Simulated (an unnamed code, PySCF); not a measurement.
FNa, triplet, at the geometry of the source list (a higher spin typed on purpose: for a closed-shell molecule this is an excited state). Base run: CASSCF(6,7)/cc-pVDZ in PySCF.

PySCF was given this input:
```python
from pyscf import gto, scf, mcscf
import numpy

mol = gto.M(
    atom='''
Na   -0.447700   -0.406900   -0.634100
F     0.447700    0.406900    0.634100
''',
    basis='cc-pvdz',
    charge=0,
    spin=2,
    verbose=4,
)

mf = scf.ROHF(mol)
mf.kernel()
mc = mcscf.CASSCF(mf, 7, 6)
mc.fix_spin_(ss=2.0)
mc.kernel()
occ = numpy.linalg.eigvalsh(mc.fcisolver.make_rdm1(mc.ci, mc.ncas, mc.nelecas))[::-1]
ss = mc.fcisolver.spin_square(mc.ci, mc.ncas, mc.nelecas)[0]
print('natural occupations', occ.round(4), ' <S^2>', round(ss, 4))
```

Programs used: unnamed code, PySCF; a row that names a program was run with it.

The base run was repeated with changes; each row names its change, and settings that it needs were set with it.

| change | ΔE vs base (mEh) | natural occupations | <S^2> of the state | outcome |
|---|---|---|---|---|
| base | 0.000 | 1.99 1.99 1.00 1.00 0.01 0.01 0.00 | 2.00 | converged |
| active space = 4 electrons, 4 orbitals | 43.348 | 1.99 1.00 1.00 0.01 | 2.00 | converged |
| active space = 8 electrons, 8 orbitals | - | - | - | not converged |
| active space = 4 electrons, 6 orbitals | ___ | ___ | 2.00 | converged |
| correction = SC-NEVPT2 | -96.347 | 1.99 1.99 1.00 1.00 0.01 0.01 0.00 | 2.00 | converged |
| active space = 4 electrons, 5 orbitals | ___ | ___ | 2.00 | converged |
| conv_tol = 1e-5 | 0.000 | 1.99 1.99 1.00 1.00 0.01 0.01 0.00 | 2.00 | converged |
| code = unnamed; correction = SC-NEVPT2, all electrons | -97.065 | - | - | converged |
| fix_spin_ = off | 0.000 | 1.99 1.99 1.00 1.00 0.01 0.01 0.00 | 2.00 | converged |
| state_average = 2 states | ___ | - | - | converged |
| orbitals = fixed (CASCI) | 53.989 | 2.00 2.00 1.00 1.00 0.00 0.00 0.00 | 2.00 | converged |

### Question
Complete the blanks.

### Answer

- active space = 4 electrons, 6 orbitals, ΔE vs base (mEh): 34.099
- active space = 4 electrons, 6 orbitals, natural occupations: 1.99 1.00 1.00 0.01 0.00 0.00
- active space = 4 electrons, 5 orbitals, ΔE vs base (mEh): 29.900
- active space = 4 electrons, 5 orbitals, natural occupations: 1.99 1.00 1.00 0.01 0.00
- state_average = 2 states, ΔE vs base (mEh): -1.582

Active orbitals are taken around the Fermi level unless the row says otherwise; CASSCF can end in different local minima, and two programs can end on different orbitals. State-averaged rows give the lowest state. Here the (4,6) run lies above the smaller (4,5) one, so it ended in a higher local minimum: at the lowest solutions, adding an active orbital cannot raise the energy. Likewise, the state-averaged run falls below the base only because the base is not the lowest CASSCF(6,7) solution, not because averaging lowers a state's energy.

Open shells are given as the SCF converged; they aren't shown to be the lowest states, and a large step between rows can be another state.
